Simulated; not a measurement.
Relaxation of C3H10Ge (intended: SMILES C[CH](C)[GeH3]; torsions set: H5-C1-C2-Ge4 = -120 deg, Ge4-C2-C3-H9 = 60 deg, C1-C2-Ge4-H12 = 0 deg). Method: PBE0/def2-TZVP, restricted as run.

Input:
```yaml
crystal:
  periodic: [false, false, false]
  atoms:
    - { symbol: C, position_ang: [-0.8152, 0.9226, -0.9047] }
    - { symbol: C, position_ang: [-0.4507, -0.1563, 0.1142] }
    - { symbol: C, position_ang: [0.0742, -1.4121, -0.5802] }
    - { symbol: Ge, position_ang: [0.8945, 0.5287, 1.355] }
    - { symbol: H, position_ang: [-1.8983, 1.1606, -0.839] }
    - { symbol: H, position_ang: [-0.5828, 0.5812, -1.9363] }
    - { symbol: H, position_ang: [-0.242, 1.8507, -0.6955] }
    - { symbol: H, position_ang: [-1.3581, -0.4206, 0.6989] }
    - { symbol: H, position_ang: [0.3039, -2.1971, 0.1716] }
    - { symbol: H, position_ang: [-0.6784, -1.8072, -1.2959] }
    - { symbol: H, position_ang: [1.008, -1.177, -1.1337] }
    - { symbol: H, position_ang: [1.242, 1.992, 0.9809] }
    - { symbol: H, position_ang: [2.1701, -0.3471, 1.2659] }
    - { symbol: H, position_ang: [0.3327, 0.4816, 2.7988] }
basis:
  gaussian: { orbitals: def2-TZVP }
hamiltonian:
  xc: pbe0
magnetization:
  spin_polarized: false
relax:
  f_tol: 0.004
  max_steps: 150
  escape_saddle: false
```

Output:

```
[...]
relax step  13: F+E_penalty+E_count = -59782.25142233 eV  Δ(F+E_penalty+E_count) = -6.484e-3 eV  max|allowed force component| = 2.682e-1 eV/Å  Δτ_max = 0.1989 Å  (29 SCF iters, accepted)
these checks for a lower state are left out or cut short: starts, cluster_reference, orbital_swaps, neighbouring_geometries, increment
integrals: 0.13 GiB planned
1381 factors; their error is unknown
mean field: 1.26 GiB planned
mean field -59782.26055685 eV, -2196.9575535928 hartree, gradient 9.5e-6 eV, S^2 0.000000; 0 other end points of the search recorded, 0 dependent functions left out
the calculation of the forces begins
reference -59782.26059181 eV, -2196.9575548772 hartree; 30, 30 occupied and 171, 171 virtual orbitals, 1381 factors
relax step  14: F+E_penalty+E_count = -59782.26055685 eV  Δ(F+E_penalty+E_count) = -9.135e-3 eV  max|allowed force component| = 2.213e-1 eV/Å  Δτ_max = 0.0821 Å  (29 SCF iters, accepted)
these checks for a lower state are left out or cut short: starts, cluster_reference, orbital_swaps, neighbouring_geometries, increment
integrals: 0.13 GiB planned
1381 factors; their error is unknown
mean field: 1.26 GiB planned
mean field -59782.27400770 eV, -2196.9580479022 hartree, gradient 1.1e-5 eV, S^2 0.000000; 0 other end points of the search recorded, 0 dependent functions left out
the calculation of the forces begins
reference -59782.27404290 eV, -2196.9580491959 hartree; 30, 30 occupied and 171, 171 virtual orbitals, 1381 factors
relax step  15: F+E_penalty+E_count = -59782.27400770 eV  Δ(F+E_penalty+E_count) = -1.345e-2 eV  max|allowed force component| = 1.590e-1 eV/Å  Δτ_max = 0.1981 Å  (29 SCF iters, accepted)
these checks for a lower state are left out or cut short: starts, cluster_reference, orbital_swaps, neighbouring_geometries, increment
integrals: 0.13 GiB planned
1381 factors; their error is unknown
mean field: 1.26 GiB planned
mean field -59782.27621529 eV, -2196.9581290297 hartree, gradient 1.1e-5 eV, S^2 0.000000; 0 other end points of the search recorded, 0 dependent functions left out
the calculation of the forces begins
reference -59782.27625038 eV, -2196.9581303193 hartree; 30, 30 occupied and 171, 171 virtual orbitals, 1381 factors
relax step  16: F+E_penalty+E_count = -59782.27621529 eV  Δ(F+E_penalty+E_count) = -2.208e-3 eV  max|allowed force component| = 2.941e-1 eV/Å  Δτ_max = 0.1863 Å  (28 SCF iters, accepted)
these checks for a lower state are left out or cut short: starts, cluster_reference, orbital_swaps, neighbouring_geometries, increment
integrals: 0.13 GiB planned
1381 factors; their error is unknown
mean field: 1.26 GiB planned
mean field evaluation 128: about -59782.2917 eV, gradient 6.0e-3 eV
mean field -59782.29167103 eV, -2196.9586970177 hartree, gradient 9.4e-6 eV, S^2 0.000000; 0 other end points of the search recorded, 0 dependent functions left out
the calculation of the forces begins
reference -59782.29170587 eV, -2196.9586982981 hartree; 30, 30 occupied and 171, 171 virtual orbitals, 1381 factors
relax step  17: F+E_penalty+E_count = -59782.29167103 eV  Δ(F+E_penalty+E_count) = -1.546e-2 eV  max|allowed force component| = 2.962e-2 eV/Å  Δτ_max = 0.0949 Å  (30 SCF iters, accepted)
these checks for a lower state are left out or cut short: starts, cluster_reference, orbital_swaps, neighbouring_geometries, increment
integrals: 0.13 GiB planned
1381 factors; their error is unknown
mean field: 1.26 GiB planned
mean field -59782.29281195 eV, -2196.9587389457 hartree, gradient 9.3e-6 eV, S^2 0.000000; 0 other end points of the search recorded, 0 dependent functions left out
the calculation of the forces begins
reference -59782.29284665 eV, -2196.9587402209 hartree; 30, 30 occupied and 171, 171 virtual orbitals, 1381 factors
relax step  18: F+E_penalty+E_count = -59782.29281195 eV  Δ(F+E_penalty+E_count) = -1.141e-3 eV  max|allowed force component| = 2.085e-2 eV/Å  Δτ_max = 0.0518 Å  (30 SCF iters, accepted)
these checks for a lower state are left out or cut short: starts, cluster_reference, orbital_swaps, neighbouring_geometries, increment
integrals: 0.13 GiB planned
1381 factors; their error is unknown
mean field: 1.26 GiB planned
mean field -59782.29333362 eV, -2196.9587581165 hartree, gradient 9.3e-6 eV, S^2 0.000000; 0 other end points of the search recorded, 0 dependent functions left out
the calculation of the forces begins
reference -59782.29336827 eV, -2196.9587593899 hartree; 30, 30 occupied and 171, 171 virtual orbitals, 1381 factors
relax step  19: F+E_penalty+E_count = -59782.29333362 eV  Δ(F+E_penalty+E_count) = -5.217e-4 eV  max|allowed force component| = 5.970e-2 eV/Å  Δτ_max = 0.0919 Å  (28 SCF iters, accepted)
these checks for a lower state are left out or cut short: starts, cluster_reference, orbital_swaps, neighbouring_geometries, increment
integrals: 0.13 GiB planned
1381 factors; their error is unknown
mean field: 1.26 GiB planned
mean field -59782.29372059 eV, -2196.9587723377 hartree, gradient 9.2e-6 eV, S^2 0.000000; 0 other end points of the search recorded, 0 dependent functions left out
the calculation of the forces begins
reference -59782.29375523 eV, -2196.9587736106 hartree; 30, 30 occupied and 171, 171 virtual orbitals, 1381 factors
relax step  20: F+E_penalty+E_count = -59782.29372059 eV  Δ(F+E_penalty+E_count) = -3.870e-4 eV  max|allowed force component| = 2.341e-2 eV/Å  Δτ_max = 0.0113 Å  (32 SCF iters, accepted)
these checks for a lower state are left out or cut short: starts, cluster_reference, orbital_swaps, neighbouring_geometries, increment
integrals: 0.13 GiB planned
1381 factors; their error is unknown
mean field: 1.26 GiB planned
mean field -59782.29379606 eV, -2196.9587751111 hartree, gradient 9.2e-6 eV, S^2 0.000000; 0 other end points of the search recorded, 0 dependent functions left out
the calculation of the forces begins
reference -59782.29383070 eV, -2196.9587763840 hartree; 30, 30 occupied and 171, 171 virtual orbitals, 1381 factors
relax step  21: F+E_penalty+E_count = -59782.29379606 eV  Δ(F+E_penalty+E_count) = -7.547e-5 eV  max|allowed force component| = 1.969e-3 eV/Å  Δτ_max = 0.0066 Å  (31 SCF iters, accepted)
these checks for a lower state are left out or cut short: starts, cluster_reference, orbital_swaps, neighbouring_geometries, increment
integrals: 0.13 GiB planned
1381 factors; their error is unknown
mean field: 1.26 GiB planned
mean field evaluation 160: about -59782.0379 eV, gradient 5.2e-4 eV
mean field -59782.29380635 eV, -2196.9587754892 hartree, gradient 9.2e-6 eV, S^2 0.000000; 0 other end points of the search recorded, 0 dependent functions left out
the calculation of the forces begins
reference -59782.29384099 eV, -2196.9587767623 hartree; 30, 30 occupied and 171, 171 virtual orbitals, 1381 factors
relax step  22: F+E_penalty+E_count = -59782.29380635 eV  Δ(F+E_penalty+E_count) = -1.029e-5 eV  max|allowed force component| = 1.458e-3 eV/Å  Δτ_max = 0.0089 Å  (31 SCF iters, accepted)
integrals: 0.13 GiB planned
1381 factors; their error is unknown
mean field: 1.26 GiB planned
mean field -59782.29380635 eV, -2196.9587754892 hartree, gradient 9.2e-6 eV, S^2 0.000000; 1 other end points of the search recorded, 0 dependent functions left out
the calculation of the forces begins
reference -59782.29384099 eV, -2196.9587767623 hartree; 30, 30 occupied and 171, 171 virtual orbitals, 1381 factors
Total energy: -59782.29384099 eV, -2196.9587767623 hartree
Atom 0 at    -0.621298     0.906139    -1.069840 Å, force    -0.000106    -0.000566     0.001458 eV/Å
Atom 1 at    -0.457551    -0.043513     0.109716 Å, force     0.000019     0.000204     0.000057 eV/Å
Atom 2 at    -0.221839    -1.476736    -0.348797 Å, force    -0.000442     0.000238    -0.000073 eV/Å
Atom 3 at     0.988955     0.560402     1.304225 Å, force    -0.001172    -0.000155    -0.000776 eV/Å
Atom 4 at    -1.446115     0.585368    -1.715378 Å, force    -0.000396    -0.000153    -0.000465 eV/Å
Atom 5 at     0.281971     0.931270    -1.687327 Å, force     0.000561    -0.000085    -0.000478 eV/Å
Atom 6 at    -0.831449     1.929413    -0.748796 Å, force     0.000076     0.000573    -0.000055 eV/Å
Atom 7 at    -1.370208    -0.013097     0.715854 Å, force     0.000085     0.000045     0.000077 eV/Å
Atom 8 at    -0.143539    -2.170681     0.491831 Å, force     0.000018    -0.000277     0.000094 eV/Å
Atom 9 at    -1.043102    -1.820572    -0.986977 Å, force     0.000034    -0.000184    -0.000103 eV/Å
Atom 10 at     0.699277    -1.559622    -0.934049 Å, force     0.000322    -0.000045    -0.000024 eV/Å
Atom 11 at     0.720626     1.992895     1.805111 Å, force     0.000351     0.000453     0.000042 eV/Å
Atom 12 at     2.328860     0.551910     0.540599 Å, force     0.000390     0.000299     0.000396 eV/Å
Atom 13 at     1.115312    -0.373176     2.523827 Å, force     0.000261    -0.000345    -0.000150 eV/Å
Dipole moment:    -0.145190    -0.054086    -0.098279 e Å
```

Vibrations at the relaxed geometry, end of the output:

```
Atom 6 at    -0.831449     1.929412    -0.748796 Å, force     0.000128     0.000573    -0.000047 eV/Å
Atom 7 at    -1.370208    -0.013097     0.715854 Å, force     0.000063     0.000073     0.000066 eV/Å
Atom 8 at    -0.143539    -2.170681     0.491831 Å, force     0.000042    -0.000232     0.000132 eV/Å
Atom 9 at    -1.043102    -1.820572    -0.986977 Å, force     0.000073    -0.000290    -0.000113 eV/Å
Atom 10 at     0.699277    -1.559622    -0.934049 Å, force     0.000253    -0.000113    -0.000031 eV/Å
Atom 11 at     0.720626     1.992895     1.805111 Å, force     0.000322     0.000473     0.000048 eV/Å
Atom 12 at     2.328860     0.551910     0.540599 Å, force     0.000443     0.000309     0.000396 eV/Å
Atom 13 at     1.115312    -0.373176     2.523827 Å, force     0.000245    -0.000354    -0.000153 eV/Å
Dipole moment:    -0.145190    -0.054086    -0.098282 e Å
Vibrations: 113.04 209.59 220.63 232.92 267.83 352.97 511.92 557.20 612.27 827.12 881.50 881.72 908.12 926.59 983.99 1030.36 1125.90 1186.68 1252.59 1332.42 1395.33 1413.92 1477.49 1486.76 1496.21 1498.23 2131.29 2137.24 2139.78 3028.06 3030.09 3042.96 3092.09 3094.66 3112.82 3115.04 cm⁻¹, zero-point energy 3.168252 eV
```

Outcome: the intended bonds are there; minimum. The multiplicity was held at 1; other spin states were not compared, and one may lie lower. Bonds are judged by distance (1.2 times the sum of covalent radii, 1.32 for bridging hydrogen, 1.5 where pieces are held stiffly; atoms across a flat four-ring of two O, N, S or halogen bridges, and doubly bridged s-block atoms, are not joined).
